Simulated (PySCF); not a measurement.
# [C4H8Cu]+: core ionisation energies

[Cu(C2H4)2]+, C₄H₈Cu (charge +1 and singlet state).
Cartesian coordinates in Å at the PBE0-D3(BJ)/def2-SVP level; atoms count from 1:
```
atom  x, y, z in Å
Cu1    0.029   -0.044    0.002
C2    -0.229    0.598    2.023
C3     0.225   -0.684    2.028
H4     0.459    1.448    2.113
H5    -1.301    0.826    2.078
H6    -0.467   -1.534    2.087
H7     1.293   -0.911    2.126
C8    -0.633   -0.201   -2.024
C9     0.640    0.278   -2.022
H10   -0.840   -1.271   -2.145
H11   -1.494    0.478   -2.052
H12    0.845    1.355   -2.050
H13    1.502   -0.390   -2.142
```

Computed, not measured: delta-SCF UKS SCAN, pcX-2 on the ionised atom (unc-x2c-TZVPall on a metal), pcseg-1 elsewhere, spin-free X2C in PySCF 2.14.0. Each binding energy is the total energy of the core-ionised species, with the hole localised on one atom, minus that of the ground state; both are solved self-consistently, so orbital relaxation is included.

Q: List the computed XPS lines with their assignment.

A: 
```csv
atom(s),bonded to,level,binding energy (eV),2p1/2 (eV),count
Cu1,4 C,Cu 2p3/2,944.15,964.81,1
C2/C3/C8/C9,"C, 2 H and Cu",C 1s,296.22,–,4
```

Q: What is the longest wavelength that can ionise Cu 2p3/2 of Cu1 vertically?

A: λ = hc/E = 12398.42 eV Å / 944.15 eV = 13.132 Å.

Q: Which photon energy gives electrons from Cu 2p3/2 of Cu1 a kinetic energy of 20 eV, and what is their de Broglie wavelength?

A: hν = 944.15 + 20 = 964.15 eV, recoil neglected; λ = 12.264 Å/√(E/eV) = 2.74 Å.

One atom of each set of topologically equivalent atoms was ionised and stands for the set; in this conformer not all members are related by symmetry, and their own values weren't computed. Spin–orbit and ligand-field terms were added within each 2p shell after the spin-free SCF. 2p1/2 minus 2p3/2 (ligand field included): Cu 20.66 eV. Satellites of the metal's 2p lines aren't described. The species carries charge +1, so core ionisation leaves charge +2. Geometry: PBE0-D3(BJ)/def2-SVP; no solvent, vibrations or thermal averaging. Metal 2p energies of this one-determinant scheme are less reliable than its 1s energies.

Run time: the PySCF run behind this (13 atoms in its input) needed 23 s (wall time) on one thread of Arm Neoverse V1, with a peak memory of 0.58 GiB. The host was shared, so the time is rough.
